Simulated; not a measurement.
Cartesian coordinates (Å):
```xyz
11

C      1.7759     0.0732     0.3438
C      0.6520    -0.5028    -0.0692
C     -0.6716     0.1265    -0.0608
C     -1.7878    -0.5613    -0.2911
O     -0.7426     1.4545     0.2351
H      1.8019     1.0714     0.7656
H      2.7200    -0.4513     0.3013
H      0.6726    -1.5187    -0.4453
H     -2.7517    -0.0740    -0.2747
H     -1.7388    -1.6235    -0.4754
H      0.1014     1.8715     0.0355
```
Charge 0, multiplicity 1.

These are the program with frozen-core CCSD(T)/cc-pVTZ // M06-2X/def2-TZVP values and carry that method's errors. The restricted HF reference is unstable towards unrestricted orbitals.

```
Item                            Value
----------------------  -------------
HF energy               -229.86708 Ha
MP2 correlation energy    -0.88595 Ha
```

Estimate the CCSD correlation energy, the (T) correction, the total energy and the T1 diagnostic.


```json
{
  "CCSD correlation energy": "-0.91769 Ha",
  "(T) correction": "-0.04169 Ha",
  "CCSD(T) total energy": "-230.82646 Ha",
  "T1 diagnostic": "0.012"
}
```
